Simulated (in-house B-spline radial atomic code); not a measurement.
Successive ionisation energies of hassium; each step leads to the configuration of the next row (after the last: [Kr] 4d10 4f14 5s1). Dirac energy differences include first-order Breit, QED and recoil terms. NIST's values go from ground level to ground level; the uncertainty of those that are theory runs from under 0.1 % in few-electron ions to several per cent in heavy many-electron ones. Computed with a radial B-spline atomic code at the basis-set limit: Dirac-Hartree-Fock, average of the configuration, finite nuclei.

For ions that NIST doesn't list, the configuration is carried over from the isoelectronic series.

```csv
ion,configuration,ionisation energy (eV),tabulated value (eV),tabulated kind,computed minus tabulated (eV),highest orbital,largest mean radius (bohr)
Hs39+,[Xe] 4f14 5d1,1358.9,1379,tabulated theory,-20.1,5d5/2,0.55384
Hs40+,[Xe] 4f14,?,-,-,-,?,?
Hs41+,[Kr] 4d10 4f14 5s2 5p5,1689.3,-,-,-,5p3/2,0.52128
Hs42+,[Kr] 4d10 4f14 5s2 5p4,1734.7,-,-,-,5p3/2,0.51866
Hs43+,[Kr] 4d10 4f14 5s2 5p3,?,-,-,-,?,?
Hs44+,[Kr] 4d10 4f14 5s2 5p2,1826.4,-,-,-,5p3/2,0.51353
Hs45+,[Kr] 4d10 4f14 5s2 5p1,1872.8,-,-,-,5p3/2,0.51103
Hs46+,[Kr] 4d10 4f14 5s2,2159.9,-,-,-,5s1/2,0.45065
```

Fill in the row of Hs40+.

ionisation energy (eV): 1644.2; highest orbital: 5p3/2; largest mean radius (bohr): 0.5243.

Fill in the row of Hs43+.

ionisation energy (eV): 1780.4; highest orbital: 5p3/2; largest mean radius (bohr): 0.51608.

Where a p, d or f electron is removed, the computed value is a mean over both j, so it misses the tabulated one by a part of the spin-orbit splitting; averaging over terms and missing correlation add to the gap, relatively most at low charge.

Run times: 9 timed runs behind this took 0.82 to 1.4 s of wall time each (median 0.99 s), on one thread (processor not recorded).
